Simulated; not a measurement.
Results of a calculation; reference values are marked as such.
Ionisation ladder of thulium, from Tm66+ to Tm68+. Each ion is in the ground configuration listed by NIST, and IE = E(next ion) - E(this ion), with E = 0 for the bare nucleus. Level of theory: Dirac Kohn-Sham, PBE, spin-unpolarised, spherical densities, point nucleus (a radial shooting solver on a logarithmic mesh with Libxc functionals).

species  configuration  E (hartree)  IE, Delta-SCF (eV)  -e(HOMO) (eV)   HOMO  <r> HOMO (bohr)  IE, NIST (eV)    kind  error (eV)
Tm66+         [He] 2s1   -5678.8694             16834.9        16702.3  2s1/2           0.0801        16814.3  theory       +20.5
Tm67+             [He]   -5060.1988               68306          67725  1s1/2           0.0199        67965.3  theory      +340.4
Tm68+              1s1   -2550.0125               69389          68877  1s1/2           0.0198        69387.5  theory        +1.9

Reference values: NIST Atomic Spectra Database (exp. = measured, semi-emp. = semi-empirical, theory = theoretical value adopted there). The ionisation energy per charge of the ion left behind rises most, in proportion, at Tm67+ ([He]), from 251.27 to 1004.5 eV. Spin polarisation and multiplet splitting are left out, so open shells lie too high by an amount that depends on their filling. Nuclear size, the Breit interaction and QED, all absent here, shift the 1s and 2s values of heavy ions.

Beside tabulated values, note that spin-unpolarised runs miss the spin-polarisation part of the exchange energy of open shells.

Run times: 3 timed runs behind this took 0.02 to 0.03 s of wall time each, on one thread (processor not recorded).
